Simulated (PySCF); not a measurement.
**Substituent chemical shifts**

Parent skeleton `[CH3:1][SiH2:2][SiH2:3][CH2:4][Cl:5]`; one hydrogen on atom 2 is replaced by X. Hydrogens on one atom are averaged.

All values are calculated (PySCF 2.14.0 with density-fitted response routines): PBE0/pcSseg-1 with gauge-including orbitals, structure optimised with GFN2-xTB. Non-relativistic Hamiltonian, equivalent nuclei averaged, in vacuum, one computed conformer.

References, each an isolated molecule treated in the same way: TMS for $^{13}$C and $^{29}$Si and $^{1}$H; HCl for $^{35}$Cl.

Task: Give δ (ppm) for X = CH2OCH3, CHO, isopropenyl, C2H5, OC2H5, COCH3, CH2CN, iPr, 2-furyl.

Result: 
| X | SMILES | C1 | Si2 | Si3 | C4 | Cl5 | H(C1) | H(Si2) | H(Si3) | H(C4) |
| --- | --- | --- | --- | --- | --- | --- | --- | --- | --- | --- |
| CH2OCH3 | COC[Si@H](C)[SiH2]CCl | -2.9 | -29.4 | -65.6 | 32.3 | 38.4 | 0.42 | 4.65 | 4.09 | 3.04 |
| CHO | C[Si@@H](C=O)[SiH2]CCl | -5.2 | -41.0 | -63.9 | 31.1 | 47.9 | 0.62 | 4.74 | 4.22 | 3.10 |
| isopropenyl | C=C(C)[Si@H](C)[SiH2]CCl | -5.7 | -38.9 | -71.1 | 30.0 | 43.0 | 0.41 | 4.79 | 4.13 | 3.17 |
| C2H5 | CC[Si@H](C)[SiH2]CCl | -4.8 | -37.6 | -70.8 | 31.5 | 39.6 | 0.44 | 4.27 | 3.95 | 3.16 |
| OC2H5 | CCO[Si@@H](C)[SiH2]CCl | -0.4 | -3.6 | -71.4 | 30.0 | 42.0 | 0.43 | 5.68 | 4.10 | 3.00 |
| COCH3 | CC(=O)[Si@@H](C)[SiH2]CCl | -2.8 | -57.7 | -64.4 | 31.5 | 43.1 | 0.62 | 4.23 | 4.07 | 3.22 |
| CH2CN | C[Si@@H](CC#N)[SiH2]CCl | -5.2 | -37.7 | -67.1 | 30.4 | 46.2 | 0.44 | 4.59 | 4.23 | 3.60 |
| iPr | CC(C)[Si@H](C)[SiH2]CCl | -8.1 | -30.2 | -70.2 | 31.0 | 40.8 | 0.36 | 4.34 | 4.03 | 3.16 |
| 2-furyl | C[Si@H]([SiH2]CCl)c1ccco1 | -2.7 | -53.9 | -72.5 | 31.1 | 42.1 | 0.35 | 4.85 | 4.18 | 3.07 |

Task: Which position responds most, and to which substituents?

Result: Si2: from -57.7 ppm with COCH3 to -3.6 ppm with OC2H5.

Timing: 9 timed runs behind this (PBE0/pcSseg-1 NMR shielding; inputs of 16 to 23 atoms) took 26 s to 1.9 min of wall time each (median 93 s), on one thread of various AMD EPYC, Arm Neoverse and Intel Xeon processors. The hosts were shared with other jobs, which can slow a run.
